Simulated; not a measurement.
A set of 12 reactions (group exchange), with CCSD(T)/CBS values in kJ/mol:

```json
{"reaction": "`S[SiH2]BCl` + `[CH3][Zn][F]` → `[F][Zn][CH2]BCl` + `[SiH3]S`", "ΔE": "-57.1"}
{"reaction": "`BC(F)(F)F` + `FC1C=N1` → `BC1C=N1` + `FC(F)(F)F`", "ΔE": "-68.1"}
{"reaction": "`C[SiH](Cl)[GeH3]` + `C=C(O)F` → `O/C(F)=[CH]\\[GeH3]` + `C[SiH2]Cl`", "ΔE": "18.5"}
{"reaction": "`F[SiH](Cl)C[SiH3]` + `OC(F)Cl` → `[SiH3]C[SiH2]Cl` + `OC(F)(F)Cl`", "ΔE": "198.8"}
{"reaction": "`N#[C][Sn]([F])([F])[F]` + `CC(=O)N(C)C` → `C[N](C)[Sn]([F])([F])[F]` + `CC(=O)C#N`", "ΔE": "51.0"}
{"reaction": "`BOC(B)O` + `[OH][GaH][F]` → `[BH2][Ga]([OH])[F]` + `BC(O)O`", "ΔE": "119.2"}
{"reaction": "`C=COC=O` + `OCBCl` → `C=CB(Cl)CO` + `O=CO`", "ΔE": "-96.9"}
{"reaction": "`[AlH2][S][SnH3]` + `CCF` → `C[CH](F)[AlH2]` + `[SH][SnH3]`", "ΔE": "168.5"}
{"reaction": "`FC(F)(F)C(F)(F)Br` + `F[SiH2]Cl` → `F[SiH](Cl)C(F)(F)F` + `FC(F)Br`", "ΔE": "-10.7"}
{"reaction": "`COC(N)N` + `F[CH2][InH2]` → `C[CH](F)[InH2]` + `NC(N)O`", "ΔE": "-51.6"}
{"reaction": "`CS[CH](O)[InH2]` + `C=C(O)F` → `C=[C](F)[InH2]` + `CSC(O)O`", "ΔE": "-2.1"}
{"reaction": "`CBBC` + `S=C=CCl` → `CBC(Cl)=C=S` + `BC`", "ΔE": "-85.2"}
```

Computed with an electronic-structure code on PBE0-D4/def2-TZVP structures; ΔE is electronic, products minus reactants. CCSD(T)/CBS adds triple-zeta CCSD(T) − MP2 to the extrapolated MP2 energy (def2 sets, frozen cores). This one scheme is used for every species. DFT in def2-TZVPP. B3LYP here is the variant with VWN-RPA as its local correlation; programs differ in this. def2 core potentials past Kr. For Br, Ga, Ge, In, Sn outer-core shells are correlated without core-valence functions, which leaves a few kJ/mol of doubt a bond. Scalar relativity is left out up to krypton. One conformer a species, not always the lowest. Close contacts that the SMILES don't draw, and that count in the energies: B···O 1.72 Å in `BOC(B)O`; O···B 1.66 Å in `BC(O)O`; In···S 2.82 Å in `CS[CH](O)[InH2]`.

(1) Give the mean, mean absolute and largest difference (level minus CCSD(T)/CBS, kJ/mol) for: PBE-D4, PBE0-D4, B3LYP-D4, ωB97X-V, ωB97M-V, PBE, r2SCAN, PBE0, B3LYP, HF/def2-TZVPP, MP2/def2-TZVPP, SCS-MP2/def2-QZVPP, HF/CBS(def2), MP2/CBS(def2). (Best estimate.)

The largest T1 diagnostic in the set is 0.016, for `O=CO` (customary mark 0.02).

CCSD(T)/CBS is a level of theory with its own doubt, and the functionals carry their triple-zeta basis error, so these figures describe this set and don't rank the functionals.

Answers

(1) Computed: 
```json
{"level": "PBE-D4", "mean": "0.7", "mean absolute": "7.8", "largest": "-16.1"}
{"level": "PBE0-D4", "mean": "1.0", "mean absolute": "5.2", "largest": "-14.6"}
{"level": "B3LYP-D4", "mean": "1.0", "mean absolute": "5.0", "largest": "-10.3"}
{"level": "ωB97X-V", "mean": "1.1", "mean absolute": "5.6", "largest": "-13.7"}
{"level": "ωB97M-V", "mean": "-0.2", "mean absolute": "4.1", "largest": "-10.5"}
{"level": "PBE", "mean": "0.5", "mean absolute": "8.1", "largest": "-16.2"}
{"level": "r2SCAN", "mean": "1.0", "mean absolute": "4.1", "largest": "-9.9"}
{"level": "PBE0", "mean": "0.8", "mean absolute": "5.4", "largest": "-14.7"}
{"level": "B3LYP", "mean": "0.6", "mean absolute": "5.9", "largest": "-11.4"}
{"level": "HF/def2-TZVPP", "mean": "0.9", "mean absolute": "9.0", "largest": "-23.4"}
{"level": "MP2/def2-TZVPP", "mean": "-2.3", "mean absolute": "5.6", "largest": "-14.9"}
{"level": "SCS-MP2/def2-QZVPP", "mean": "-1.2", "mean absolute": "3.7", "largest": "-8.1"}
{"level": "HF/CBS(def2)", "mean": "1.4", "mean absolute": "9.1", "largest": "-23.3"}
{"level": "MP2/CBS(def2)", "mean": "-1.3", "mean absolute": "5.5", "largest": "-13.9"}
```

Wall-clock times of runs on species here (5 to 15 atoms): PBE-D4/def2-TZVPP single point (47 runs), 0.9 to 13 s each on 2 to 4 threads, plus one NVIDIA H100 GPU for 3 of the runs; B3LYP-D4/def2-TZVPP single point (47 runs), 1.1 to 11 s each on 2 to 4 threads, plus one NVIDIA H100 GPU for 3 of the runs; B97M-V/def2-TZVPP single point (40 runs), 2 to 17 s each on 2 to 4 threads, plus one NVIDIA H100 GPU for 2 of the runs; CCSD(T)/def2-QZVPP single point (5 runs), 6.5 s to 8 min each on 2 threads, plus one NVIDIA H100 GPU for 4 of the runs; PBE0-D4/def2-TZVP relaxation (47 runs), 5.5 to 98 s each on 2 to 4 threads, plus one NVIDIA H100 GPU for 5 of the runs; PBE0-D4/def2-TZVP vibrational analysis (40 runs), 15 s to 5.4 min each on 2 to 4 threads, plus one NVIDIA H100 GPU for 4 of the runs. They ran on various AMD EPYC, Arm Neoverse and Intel Xeon processors (where recorded). Some hosts and some GPUs were shared, so the times are rough. The program was a development build.
